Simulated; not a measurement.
Removal energies from the francium ion Fr+, [Rn], by Delta-SCF beside the eigenvalue of the level emptied. Method: scalar-relativistic Kohn-Sham, BLYP, spin-polarised, spherical densities, finite nucleus; Fermi nuclear charge, rms radius of each element as measured or else 0.836 A^(1/3) + 0.57 fm; computed with a radial shooting solver on a logarithmic mesh with Libxc functionals. Open shells are filled with parallel spins first.

| removed from | final configuration | Delta-SCF (eV) | -eigenvalue (eV) |
|---|---|---|---|
| 6p | [Hg] 6p5 | 21.698 | 17.224 |
| 6s | [Xe] 4f14 5d10 6s1 6p6 | 38.835 | 33.544 |
| 5d | [Xe] 4f14 5d9 6s2 6p6 | 70.334 | 62.690 |
| 5p | [Kr] 4d10 4f14 5s2 5p5 5d10 6s2 6p6 | 157.27 | 148.61 |

Timing: 5 timed runs behind this took 0.32 to 0.37 s of wall time each (median 0.34 s), on one thread (processor not recorded).
